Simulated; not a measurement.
CHO2, SMILES `O=C[O+]` (near-degenerate triplet) (charge 1, multiplicity 3). This triplet lies within 0.05 eV of the relaxed singlet at the level frozen-core CCSD(T)/cc-pVTZ.

Z-matrix (Å, degrees):
```
C
O 1 1.2517
O 1 1.2517 2 126.44
H 1 1.1279 2 116.78 3 -179.89
```
Charge +1, spin multiplicity 3.

Frozen-core energies in 6-31g from the program at a geometry from B3LYP-D3(BJ)/def2-TZVP; the HF reference has <S^2> = 2.03 and the T1 diagnostic is 0.032.

```json
[
 {"level": "HF", "energy (Ha)": "-187.65519", "difference from CCSDTQ (mHa)": "290.98"},
 {"level": "MP2", "energy (Ha)": "-187.91025", "difference from CCSDTQ (mHa)": "35.93"},
 {"level": "CCSD", "energy (Ha)": "-187.93501", "difference from CCSDTQ (mHa)": "11.16"},
 {"level": "CCSD(T)", "energy (Ha)": "-187.94412", "difference from CCSDTQ (mHa)": "2.06"},
 {"level": "CCSDT", "energy (Ha)": "-187.94533", "difference from CCSDTQ (mHa)": "0.84"},
 {"level": "CCSDT(Q)", "energy (Ha)": "-187.94637", "difference from CCSDTQ (mHa)": "-0.19"},
 {"level": "CCSDTQ", "energy (Ha)": "-187.94618", "difference from CCSDTQ (mHa)": "0.00"}
]
```
